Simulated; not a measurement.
Reactions of C3H9ClSi, SMILES `CCC[SiH2]Cl`.

Calculated with an electronic-structure code (gas phase, PBE0-D4/def2-TZVP geometries, no zero-point term in ΔE). CCSD(T)/CBS adds triple-zeta CCSD(T) − MP2 to the extrapolated MP2 energy (def2 sets, frozen cores). This one scheme is used for every species, atoms too. No spin–orbit coupling; open shells (•) take unrestricted orbitals. Spin–orbit coupling would lower the free atoms: a little for C, Cl, Si. Bonds to Br, Ge are less sure, by a few kJ/mol each and by 10 to 20 or more in all where they break to atoms, as the def2 sets lack core-valence functions. Scalar relativity is left out up to krypton. One conformer a species, not always the lowest.

Order these by ΔE at CCSD(T)/CBS, lowest first. (Best estimate.)
A. `CCC[SiH2]Cl` → 3 C• + Cl• + 9 H• + Si•
B. `CCC[SiH2]Cl` → `CC([SiH3])CCl`
C. `CCC[SiH2]Cl` → chlorotrimethylsilane
D. `CCC[SiH2]Cl` + `OCF` → `CCCOCF` + `[SiH3]Cl`
E. `CCC[SiH2]Cl` + `[OH][Ge][Br]` → `CCC[SiH2]O` + `[Cl][Ge][Br]`
F. `CCC[SiH2]Cl` + PH₃ → `P[SiH2]Cl` + propane
G. `CCC[SiH2]Cl` → `CCCCl` + `[SiH2]`
H. `CCC[SiH2]Cl` + H₂S → `CCC[SiH2]S` + HCl

C (-1.13 eV), F (-0.20 eV), E (-0.09 eV), H (+0.42 eV), D (+0.78 eV), B (+1.68 eV), G (+4.00 eV), A (+53.48 eV).

Largest T1 diagnostic: 0.014, for `[SiH2]`.

Wall times of runs on species here: PBE0-D4/def2-TZVP vibrational analysis (12 runs), 0.9 s to 4.7 min each. They ran on 2 to 4 threads of Arm Neoverse V1 (where recorded). Some shared hosts; development build.
